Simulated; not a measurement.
Computed with an electronic-structure code on PBE0-D4/def2-TZVP structures; ΔE is electronic, products minus reactants. CCSD(T)/CBS is the MP2 limit (def2-TZVPP, def2-QZVPP) plus CCSD(T) − MP2 in def2-TZVPP, frozen cores. This one scheme is used for every species. DFT in def2-TZVPP. B3LYP here is the variant with VWN-RPA as its local correlation; programs differ in this. Each species was taken in one conformer, which may not be the lowest.

Consider the substitution at a C–Si bond: `N[SiH2]C[SiH2]Cl` + `BO` → `BOC[SiH2]Cl` + `N[SiH3]`.

Q: Is it downhill or uphill in electronic energy at CCSD(T)/CBS, and by how much? (An estimate is asked.)

A: The calculation gave: Uphill: ΔE = +122.0 kJ/mol.

Q: What do these levels give: PBE-D4, B3LYP-D4, r2SCAN, HF/def2-TZVPP, SCS-MP2/def2-QZVPP, HF/CBS(def2)? (Estimate.)

A: Computed: PBE-D4 115.8, B3LYP-D4 111.7, r2SCAN 119.1, HF/def2-TZVPP 104.0, SCS-MP2/def2-QZVPP 120.2, HF/CBS(def2) 103.7 kJ/mol.

Largest T1 diagnostic among the species: 0.014.

In def2-TZVPP, CCSD(T) changes the Hartree–Fock value by +14.6 kJ/mol (the triples alone add +1.1 kJ/mol) and MP2 changes it by +24.0 kJ/mol. From PBE to PBE0 (25 % exact exchange), in def2-TZVPP and without D4, ΔE moves by +5.5 kJ/mol.

Wall times of runs on species here (5 to 13 atoms): PBE-D4/def2-TZVPP single point (4 runs), 0.65 to 3.9 s each; CCSD(T)/def2-TZVPP single point (4 runs), 2.5 s to 5.6 min each. They ran on 2 to 4 threads of Arm Neoverse V1 or Arm Neoverse V2 (where recorded). Some hosts were shared with other jobs. The program was a development build.
